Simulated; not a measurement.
The numbers below are computed, except where a source is named.
Mt32+, configuration [Xe] 4f14 5d(3/2: 4, 5/2: 5). Code: a radial shooting solver on a logarithmic mesh with Libxc functionals. Model: Dirac Kohn-Sham, BLYP, spin-unpolarised, spherical densities, finite nucleus; Fermi nuclear charge, rms radius 6.02 fm (estimated from 0.836 A^(1/3) + 0.57 fm).

Normalised radial functions P(r) = r R(r) (large component), r in bohr:

r,4f7/2,5p1/2,5d5/2
0.001952,0.0000,0.1409,0.0003
0.002541,0.0000,0.1740,0.0006
0.003309,0.0000,0.2153,0.0012
0.004309,0.0000,0.2664,0.0026
0.00561,0.0001,0.3280,0.0053
0.007247,0.0003,0.3965,0.0104
0.009437,0.0007,0.4709,0.0207
0.01229,0.0019,0.5365,0.0402
0.016,0.0049,0.5696,0.0757
0.02083,0.0121,0.5342,0.1367
0.02691,0.0285,0.3940,0.2307
0.03505,0.0660,0.1128,0.3693
0.04563,0.1448,-0.2799,0.5371
0.05942,0.2975,-0.6524,0.6808
0.07676,0.5529,-0.7689,0.6969
0.09995,0.9486,-0.4197,0.4608
0.1301,1.4399,0.3500,-0.0723
0.1695,1.8860,1.0180,-0.7024
0.2207,2.0716,0.8743,-0.9726
0.285,1.8579,-0.1764,-0.5165
0.3712,1.2988,-1.4028,0.5434
0.4833,0.6703,-1.7663,1.4461
0.6293,0.2364,-1.1855,1.5121
0.8195,0.0511,-0.4489,0.8951
1.059,0.0063,-0.0943,0.3095
1.378,0.0003,-0.0088,0.0534
1.795,0.0000,-0.0003,0.0038

4f7/2: eigenvalue -1771.8 eV, 0 radial nodes, <r> = 0.263 bohr, 90 % of the charge inside 0.398 bohr. 5p1/2: eigenvalue -1438.4 eV, 3 radial nodes at r = 0.0380, 0.117, 0.275 bohr, <r> = 0.470 bohr, 90 % of the charge inside 0.662 bohr. 5d5/2: eigenvalue -1054.6 eV, 2 radial nodes at r = 0.126, 0.327 bohr, <r> = 0.572 bohr, 90 % of the charge inside 0.810 bohr.

The calculation behind this took 0.17 s on one thread (processor not recorded).
